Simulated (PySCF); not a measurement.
## Spinor energies of Np⁴⁸⁺ (neptunium, charge +48)

Start: [Kr] 4d9; 4d3/2 filled at m_j = -3/2, -1/2, +1/2, +3/2; 4d5/2 filled at m_j = -3/2, -1/2, +1/2, +3/2, +5/2. Calculated with PySCF 2.14 in an uncontracted even-tempered set (16 s from 6.8 bohr⁻², ratio 2.8; 14 p from 8.9 bohr⁻², ratio 2.8; 9 d from 8.9 bohr⁻², ratio 2.8; 3 f from 39 bohr⁻², ratio 3): generalised Hartree-Fock with the X2C-1e Hamiltonian and a Gaussian nucleus; one run each with spin-orbit coupling (SO) switched off, then screened by Boettger's factors.

| spinor shell | electrons | ε, spin-free (eV) | ε, screened SO (eV) | weight of nominal j (screened SO) | rms radius, screened SO (bohr) |
| --- | --- | --- | --- | --- | --- |
| 1s1/2 | 2 | -121712.3 | -121627.9 | 1.000 | 0.0150 |
| 2s1/2 | 2 | -24891.5 | -24864.5 | 1.000 | 0.0609 |
| 2p1/2 | 2 | -21059.5 | -24045.3 | 1.000 | 0.0510 |
| 2p3/2 | 4 | -21059.5 | -20005.4 | 1.000 | 0.0607 |
| 3s1/2 | 2 | -8064.2 | -8055.3 | 1.000 | 0.154 |
| 3p1/2 | 2 | -6982.0 | -7687.1 | 1.000 | 0.146 |
| 3p3/2 | 4 | -6982.0 | -6724.5 | 1.000 | 0.165 |
| 3d3/2 | 4 | -6043.8 | -6158.2 | 1.000 | 0.143 |
| 3d5/2 | 6 | -6043.8 | -5962.0 | 1.000 | 0.147 |
| 4s1/2 | 2 | -3538.7 | -3535.5 | 1.000 | 0.319 |
| 4p1/2 | 2 | -3142.1 | -3369.9 | 1.000 | 0.317 |
| 4p3/2 | 4 | -3142.1 | -3057.1 | 1.000 | 0.352 |
| 4d3/2 | 4 | -2774.1 | -2810.0 | 0.999 | 0.334 |
| 4d5/2 | 5 | -2774.1 | -2748.1 | 0.999 | 0.343 |

| quantity | spin-free | screened SO |
| --- | --- | --- |
| E (hartree) | -27179.58541 | -27271.63966 |
| M_J | 5/2 | 5/2 |
| ⟨J²⟩ | 8.750 | 8.750 |
| ⟨L²⟩ | 6.000 | 6.246 |
| ⟨S²⟩ | 0.750 | 0.996 |

Each row is a mean over spinors that exchange with the open shell spreads.

Breit and QED terms are absent; they matter most for the inner s and p1/2 levels.

Densities and radii are taken from the X2C orbitals without a picture-change correction, which distorts them close to the nucleus.

Without spin-orbit coupling the j labels of p, d and f shells carry no meaning; the spin-free column gives the mean over the occupied spinors of each nl shell.

Cost: of two timed runs behind this, the shorter needed 6 s of wall time and the longer 6.1 s, on one thread of Arm Neoverse V2. The hosts were shared, so the times are rough. Work shared with other runs, such as the integrals, isn't counted.
